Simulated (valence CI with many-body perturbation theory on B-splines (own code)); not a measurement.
## Fl⁶³⁺: calculated level list

Calculated by relativistic CI+MBPT: five valence electrons over a frozen Dirac-Fock core [Kr] 4d10, a basis of 7 s, 7 p, 7 d, 7 f, 4 g, 2 h functions for each j, with the one-electron correlation potential Σ1 (screened to all orders), the two-electron term Σ2, the three-electron term Σ3, Breit, model QED; selected single and double excitations, second order for the rest, scaled by the run's own slope (own B-spline code, finite nucleus).

No measured spectrum was set against this ion. As an estimate, large intervals hold to a few tenths of a per cent, small ones and those within an open d or f shell to about a per cent. Among the levels kept, up to 960 cm⁻¹ of a level comes from second order outside the variational space, and about a tenth of that is noise between levels of different J, which matters for small intervals. Only levels of the ground parity were solved; by the run's estimate the other parity begins above the list, which can be wrong where configurations are misplaced. The start configuration was taken from a lighter ion of the sequence.

Levels 46 to 90 of 191, with energies above the lowest level, (4f5/2^5) J=5/2. "Leading %" is the weight of the configuration and term that name the level; weights of strongly mixed levels are sums over their largest components and can fall short. In the jj column 3d3/2^4 stands for four electrons in 3d with j = 3/2.

```
No.  Configuration  Term     J  E (cm⁻¹)  Leading %  Second component      g               Leading jj
 46            4f⁵   ²H°  11/2    870090         40      25 % 4f⁵ ⁴H°  1.056   4f5/2^3 4f7/2^2 (98 %)
 47            4f⁵   ²G°   9/2    875650         30      22 % 4f⁵ ²H°  1.026   4f5/2^3 4f7/2^2 (95 %)
 48            4f⁵   ²I°  13/2    876340         29      26 % 4f⁵ ²K°  1.038   4f5/2^3 4f7/2^2 (97 %)
 49            4f⁵   ²F°   7/2    876890         26      22 % 4f⁵ ⁴G°  1.105   4f5/2^3 4f7/2^2 (96 %)
 50            4f⁵   ²D°   5/2    877350         36      25 % 4f⁵ ⁴F°  1.200   4f5/2^3 4f7/2^2 (98 %)
 51            4f⁵   ⁴P°   1/2    912390         46      38 % 4f⁵ ⁴D°  1.318   4f5/2^3 4f7/2^2 (99 %)
 52            4f⁵   ⁴F°   3/2    921630         33      27 % 4f⁵ ⁴D°  1.024   4f5/2^3 4f7/2^2 (97 %)
 53            4f⁵   ⁴I°   9/2    930540         24      17 % 4f⁵ ²H°  0.994   4f5/2^3 4f7/2^2 (95 %)
 54            4f⁵   ⁶P°   7/2    934710         31      21 % 4f⁵ ²G°  1.219   4f5/2^3 4f7/2^2 (93 %)
 55            4f⁵   ⁴I°  13/2    936550         31      21 % 4f⁵ ²I°  1.081   4f5/2^3 4f7/2^2 (97 %)
 56            4f⁵   ²L°  17/2    953510         43      31 % 4f⁵ ⁴K°  1.055   4f5/2^3 4f7/2^2 (97 %)
 57            4f⁵   ²H°  11/2    961700         33      25 % 4f⁵ ²I°  1.072   4f5/2^3 4f7/2^2 (95 %)
 58            4f⁵   ²H°   9/2    973220         32      26 % 4f⁵ ²G°  0.991   4f5/2^3 4f7/2^2 (97 %)
 59            4f⁵   ²K°  15/2    991180         39      25 % 4f⁵ ⁴I°  1.076   4f5/2^3 4f7/2^2 (95 %)
 60            4f⁵   ²H°  11/2   1002900         36      23 % 4f⁵ ⁴G°  1.095   4f5/2^3 4f7/2^2 (97 %)
 61            4f⁵   ²I°  13/2   1003100         42      34 % 4f⁵ ²K°  1.038   4f5/2^3 4f7/2^2 (97 %)
 62            4f⁵   ⁴F°   9/2   1007400         28      25 % 4f⁵ ⁴G°  1.126   4f5/2^3 4f7/2^2 (98 %)
 63            4f⁵   ²F°   7/2   1008400         40      24 % 4f⁵ ⁴F°  1.103   4f5/2^3 4f7/2^2 (95 %)
 64            4f⁵   ⁴D°   5/2   1009500         34      20 % 4f⁵ ²F°  1.142   4f5/2^3 4f7/2^2 (95 %)
 65            4f⁵   ⁴F°   5/2   1024000         31      27 % 4f⁵ ²F°  0.991   4f5/2^3 4f7/2^2 (94 %)
 66            4f⁵   ²P°   3/2   1037400         35      24 % 4f⁵ ⁴D°  1.234   4f5/2^3 4f7/2^2 (93 %)
 67            4f⁵   ²P°   1/2   1060600         47      39 % 4f⁵ ⁴D°  0.646   4f5/2^3 4f7/2^2 (90 %)
 68            4f⁵   ²F°   7/2   1073500         35      34 % 4f⁵ ²G°  1.031   4f5/2^3 4f7/2^2 (91 %)
 69            4f⁵   ²H°   9/2   1093600         41      31 % 4f⁵ ²G°  1.001   4f5/2^3 4f7/2^2 (90 %)
 70            4f⁵   ⁶H°  11/2   1104800         36      31 % 4f⁵ ⁴I°  1.076   4f5/2^2 4f7/2^3 (96 %)
 71            4f⁵   ⁶H°  15/2   1107300         36      24 % 4f⁵ ⁴M°  1.083   4f5/2^2 4f7/2^3 (97 %)
 72            4f⁵   ⁶H°  13/2   1115500         42      17 % 4f⁵ ²K°  1.074   4f5/2^2 4f7/2^3 (94 %)
 73            4f⁵   ⁶F°   7/2   1129900         30      23 % 4f⁵ ⁴H°  1.040   4f5/2^2 4f7/2^3 (97 %)
 74            4f⁵   ⁴F°   5/2   1131400         36      26 % 4f⁵ ⁴G°  0.931   4f5/2^2 4f7/2^3 (97 %)
 75            4f⁵   ⁶F°   9/2   1135900         23      20 % 4f⁵ ⁴G°  1.149   4f5/2^2 4f7/2^3 (95 %)
 76            4f⁵   ⁴K°  17/2   1136500         43      37 % 4f⁵ ⁴M°  1.064   4f5/2^2 4f7/2^3 (99 %)
 77            4f⁵   ⁴M°  19/2   1140300         64      22 % 4f⁵ ²M°  1.040   4f5/2^2 4f7/2^3 (99 %)
 78            4f⁵   ⁴D°   3/2   1147800         33      28 % 4f⁵ ⁶F°  1.094   4f5/2^2 4f7/2^3 (88 %)
 79            4f⁵   ⁴M°  21/2   1157300         51      46 % 4f⁵ ²O°  1.042   4f5/2^2 4f7/2^3 (99 %)
 80            4f⁵   ⁴K°  15/2   1158600         53      22 % 4f⁵ ⁴L°  1.044   4f5/2^2 4f7/2^3 (99 %)
 81            4f⁵   ²D°   3/2   1159200         46      18 % 4f⁵ ⁴F°  0.914   4f5/2^3 4f7/2^2 (75 %)
 82            4f⁵   ⁴G°   9/2   1162000         27      25 % 4f⁵ ⁴I°  1.045   4f5/2^2 4f7/2^3 (97 %)
 83            4f⁵   ⁴L°  19/2   1162400         48      33 % 4f⁵ ²N°  1.059  4f5/2^2 4f7/2^3 (100 %)
 84            4f⁵   ⁴P°   1/2   1165200         69      17 % 4f⁵ ⁴D°  1.753   4f5/2^2 4f7/2^3 (98 %)
 85            4f⁵   ²F°   5/2   1172400         42      22 % 4f⁵ ⁴G°  0.896   4f5/2^3 4f7/2^2 (62 %)
 86            4f⁵   ⁶F°  11/2   1173800         33      20 % 4f⁵ ²H°  1.171   4f5/2^2 4f7/2^3 (92 %)
 87            4f⁵   ²M°  17/2   1179300         40      36 % 4f⁵ ²L°  1.010   4f5/2^2 4f7/2^3 (99 %)
 88            4f⁵   ⁴H°  13/2   1180500         37      34 % 4f⁵ ²K°  1.058   4f5/2^2 4f7/2^3 (98 %)
 89            4f⁵   ⁴D°   7/2   1184700         42      27 % 4f⁵ ⁴F°  1.275   4f5/2^2 4f7/2^3 (95 %)
 90            4f⁵   ⁴K°  11/2   1185800         23      21 % 4f⁵ ⁴G°  1.029   4f5/2^2 4f7/2^3 (98 %)
```

Where two levels of one J and parity lie close, their mixing, g and order are uncertain.

Cost: the run behind this took 4.3 min of wall time on one thread of Intel Xeon at 2.3 GHz. The host was shared with other jobs, which can slow a run.
